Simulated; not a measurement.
Species: CAuO, charge 0, doublet. CAuO (parent SMILES [O+]#[C-]->[Au], doublet).
B3LYP-D3(BJ)/def2-TZVP minimum from the program:
```xyz
3

Au    -0.2354    -0.2309    -0.2070
O      1.7288     1.3581     1.4415
C      0.7949     1.2293     0.8037
```
Charge 0, spin multiplicity 2.

Total energies in hartree. Open shells are spin-unrestricted; no spin-orbit coupling. Cores are frozen in correlated methods (noble-gas shells, and filled d and f shells in the p block). Past Kr the def2 sets carry scalar-relativistic core potentials. The spin of CAuO (parent SMILES [O+]#[C-]->[Au], doublet) was assumed, and the state is the lowest solution found for it.

```tsv
species	HF/def2-TZVPP	CCSD(T)/def2-TZVPP	HF/def2-QZVPP	CCSD(T)/def2-QZVPP	CCSD(T)/def2-SVP	CCSDT(Q)/def2-SVP
1: CAuO (parent SMILES [O+]#[C-]->[Au], doublet)	-247.55337	-248.31217	-247.55946	-248.36875	-247.98383	-247.98575
2: Au (doublet)	-134.78982	-135.14279	-134.78992	-135.16744	-135.02886	-135.02903
3: O (triplet)	-74.81563	-74.97674	-74.81863	-74.99407	-74.83747	-74.83766
4: C (triplet)	-37.69248	-37.78103	-37.69363	-37.78651	-37.71541	-37.71574
```

Q: Work out the atomisation energy (electronic, to ground-state atoms) in kcal/mol: take Hartree-Fock from def2-QZVPP, extrapolate the CCSD(T) correlation energy as X^-3 (X = 3, 4), and add CCSDT(Q) - CCSD(T) in def2-SVP. 1 hartree = 627.51 kcal/mol.

A: 
Species 1: correlation (64·(-0.80929) - 27·(-0.75880))/37 = -0.84613; step -0.00192; E1 = -247.55946 + (-0.84613) + (-0.00192) = -248.40751
Species 2: correlation (64·(-0.37752) - 27·(-0.35297))/37 = -0.39543; step -0.00017; E2 = -134.78992 + (-0.39543) + (-0.00017) = -135.18552
Species 3: correlation (64·(-0.17544) - 27·(-0.16111))/37 = -0.18590; step -0.00019; E3 = -74.81863 + (-0.18590) + (-0.00019) = -75.00472
Species 4: correlation (64·(-0.09288) - 27·(-0.08855))/37 = -0.09604; step -0.00033; E4 = -37.69363 + (-0.09604) + (-0.00033) = -37.79000
-1·E1 +1·E2 +1·E3 +1·E4 = 0.42727 hartree = 268.1 kcal/mol.
